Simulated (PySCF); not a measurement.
Predicted microwave data (PBE0/pcSseg-1 in PySCF (dipole) on a GFN2-xTB geometry, gas phase) for one isomer of C4H14OSSi2:

```
Rotational constants : A = 1840, B = 614.8, C = 526.2 MHz
Dipole components    : |μa| = 2.80 D, |μb| = 0.63 D, |μc| = 0.84 D
Inertial defect      : -136.21 u·Å²
κ                    : -0.86
```

Question: Which structure is it? (One computed conformer of each.)
A. `[CH3:1][CH:2]([CH3:3])[CH2:4][Si@@H:5]([OH:6])[SiH2:7][SH:8]` with C1–C2–C4–Si5 174°, C2–C4–Si5–O6 -154°, C4–Si5–O6–H -56°, C4–Si5–Si7–S8 78°, Si5–Si7–S8–H 180°
B. `[CH3:1][CH2:2][CH2:3][CH2:4][Si@@H:5]([OH:6])[SiH2:7][SH:8]` with C1–C2–C3–C4 -179°, C2–C3–C4–Si5 180°, C3–C4–Si5–O6 174°, C4–Si5–O6–H 65°, C4–Si5–Si7–S8 -145°
C. `[CH3:1][CH2:2][Si@@:3]([OH:4])([CH2:5][SiH3:6])[S:7][CH3:8]` with C1–C2–Si3–O4 -173°, C2–Si3–O4–H -54°, C2–Si3–C5–Si6 -58°, C2–Si3–S7–C8 174°
D. `[CH3:1][CH2:2][Si@@H:3]([OH:4])[S:5][CH2:6][SiH2:7][CH3:8]` with C1–C2–Si3–O4 57°, C2–Si3–O4–H 56°, C2–Si3–S5–C6 -174°, Si3–S5–C6–Si7 153°, S5–C6–Si7–C8 58°
E. `[CH3:1][CH:2]([CH3:3])[C@@H:4]([SiH3:5])[O:6][SiH2:7][SH:8]` with C1–C2–C4–Si5 71°, C2–C4–O6–Si7 59°, C4–O6–Si7–S8 174°, O6–Si7–S8–H -22°
F. `[CH3:1][S@@:2](=[O:3])[CH2:4][CH2:5][CH:6]([SiH3:7])[SiH3:8]` with C1–S2–C4–C5 -72°, S2–C4–C5–C6 -164°, C4–C5–C6–Si7 -63°

Answer: E. It is CC(C)[C@@H]([SiH3])O[SiH2]S, an asymmetric top, point group C1. The candidates at the same level (rigid rotor, commonest isotopes):

```json
{"SMILES": "CCCC[Si@@H](O)[SiH2]S", "A (MHz)": "2056", "B (MHz)": "448.6", "C (MHz)": "383.5", "μa (D)": "2.31", "μb (D)": "0.65", "μc (D)": "0.61", "Δ (u·Å²)": "-54.66", "point group": "C1", "rotor": "near-prolate asymmetric top"}
{"SMILES": "C[S@@](=O)CCC([SiH3])[SiH3]", "A (MHz)": "1829", "B (MHz)": "598.6", "C (MHz)": "492.8", "μa (D)": "0.81", "μb (D)": "3.01", "μc (D)": "0.56", "Δ (u·Å²)": "-95.08", "point group": "C1", "rotor": "asymmetric top"}
{"SMILES": "CC(C)[C@@H]([SiH3])O[SiH2]S", "A (MHz)": "1840", "B (MHz)": "614.8", "C (MHz)": "526.2", "μa (D)": "2.80", "μb (D)": "0.63", "μc (D)": "0.84", "Δ (u·Å²)": "-136.21", "point group": "C1", "rotor": "asymmetric top"}
{"SMILES": "CC(C)C[Si@@H](O)[SiH2]S", "A (MHz)": "1178", "B (MHz)": "841.6", "C (MHz)": "560.6", "μa (D)": "1.60", "μb (D)": "1.62", "μc (D)": "0.48", "Δ (u·Å²)": "-128.02", "point group": "C1", "rotor": "asymmetric top"}
{"SMILES": "CC[Si@@](O)(C[SiH3])SC", "A (MHz)": "1396", "B (MHz)": "802.2", "C (MHz)": "636.0", "μa (D)": "0.09", "μb (D)": "0.31", "μc (D)": "0.74", "Δ (u·Å²)": "-197.54", "point group": "C1", "rotor": "asymmetric top"}
{"SMILES": "CC[Si@@H](O)SC[SiH2]C", "A (MHz)": "3195", "B (MHz)": "458.3", "C (MHz)": "420.6", "μa (D)": "0.60", "μb (D)": "0.17", "μc (D)": "0.76", "Δ (u·Å²)": "-59.10", "point group": "C1", "rotor": "near-prolate asymmetric top"}
```

`CC[Si@@](O)(C[SiH3])SC` has B 30 % too high; `CC[Si@@H](O)SC[SiH2]C` has A 74 % too high; `CC(C)C[Si@@H](O)[SiH2]S` has B 37 % too high; `C[S@@](=O)CCC([SiH3])[SiH3]` has C 6 % too low; `CCCC[Si@@H](O)[SiH2]S` has C 27 % too low. No structure here is proved a minimum.

Cost: 6 timed runs behind this (PBE0/pcSseg-1 NMR shielding; inputs of 22 atoms) took 53 to 98 s of wall time each (median 90 s), on one thread of Arm Neoverse N1 or Arm Neoverse V1. The hosts were shared with other jobs.
